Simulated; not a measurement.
Consider the redistribution: `[SiH3][CH2][SnH2][Cl]` + `OCN[SiH2]F` → `O[CH2][SnH2][Cl]` + `F[SiH2]NC[SiH3]`.

Calculated with an electronic-structure code (gas phase, PBE0-D4/def2-TZVP geometries, no zero-point term in ΔE). CCSD(T)/CBS is the MP2 limit (def2-TZVPP, def2-QZVPP) plus CCSD(T) − MP2 in def2-TZVPP, frozen cores. def2 core potentials past Kr. For Sn outer-core shells are correlated without core-valence functions, which leaves a few kJ/mol of doubt a bond. One conformer a species, not always the lowest.

`[SiH3][CH2][SnH2][Cl]`:

Z-matrix (Å, degrees):
```
Si
C 1 1.871
H 1 1.484 2 110.5
H 1 1.488 2 110.6 3 120.8
H 1 1.488 2 109.5 3 -119.8
Sn 2 2.134 1 114.5 3 62.3
H 2 1.094 1 110.0 3 -177.3
H 2 1.093 1 110.6 3 -58.4
Cl 6 2.339 2 105.8 1 -61.2
H 6 1.704 2 113.0 1 54.3
H 6 1.705 2 113.0 1 -176.3
```

`OCN[SiH2]F`:

Cartesian coordinates in Å:
```
O -1.766 -1.168 -0.132
C -0.690 -0.637 -0.866
N 0.518 -0.479 -0.105
Si 1.030 0.971 0.619
F 0.173 1.371 1.918
H -1.939 -0.586 0.614
H -0.537 -1.338 -1.689
H -0.944 0.342 -1.295
H 0.907 -1.355 0.213
H 0.819 2.078 -0.340
H 2.430 0.802 1.063
```

`O[CH2][SnH2][Cl]`:

```xyz
9

O     1.696   -0.246   -0.459
C     0.491    0.469   -0.627
Sn   -0.868   -0.199    0.903
Cl   -2.191   -1.852   -0.096
H     2.278   -0.054   -1.200
H     0.631    1.553   -0.532
H     0.010    0.265   -1.591
H    -0.079   -0.947    2.210
H    -1.968    1.012    1.391
```

`F[SiH2]NC[SiH3]`:

```xyz
13

F     0.010    0.757    2.637
Si    0.636    1.220    1.233
N     1.170   -0.049    0.243
C     0.368   -1.001   -0.506
Si   -1.349   -0.429   -1.054
H    -0.451    1.950    0.544
H     1.818    2.051    1.554
H     2.121   -0.359    0.379
H     0.220   -1.940    0.046
H     0.888   -1.275   -1.433
H    -1.273    0.772   -1.925
H    -1.929   -1.560   -1.826
H    -2.228   -0.137    0.108
```

```
                species  SCS-MP2/def2-QZVPP energy (Eh)
`[SiH3][CH2][SnH2][Cl]`                     -1004.86728
           `OCN[SiH2]F`                      -560.36327
     `O[CH2][SnH2][Cl]`                      -789.72943
      `F[SiH2]NC[SiH3]`                      -775.46754
```

Problem. Work out ΔE.

Solution. ΔE = (-789.72943) + (-775.46754) − (-1004.86728) − (-560.36327) = 0.03358 Eh = +88.2 kJ/mol. CCSD(T)/CBS gives +86.5 kJ/mol.

Largest T1 diagnostic among the species: 0.011.

From PBE to PBE0 (25 % exact exchange), in def2-TZVPP and without D4, ΔE moves by +3.8 kJ/mol.

Wall times of runs on species here (9 to 13 atoms): PBE0-D4/def2-TZVPP single point (4 runs), 2.2 to 4.2 s each; MP2/def2-QZVPP single point (4 runs), 17 to 27 s each; PBE0-D4/def2-TZVP relaxation (4 runs), 19 to 53 s each; CCSD(T)/def2-TZVPP single point (4 runs), 86 s to 4.2 min each; PBE0-D4/def2-TZVP vibrational analysis, 4.8 min. They ran on 4 threads of Arm Neoverse V1 or Intel Xeon 6975P-C (where recorded). Some hosts were shared, so the times are rough. The program was a development build.
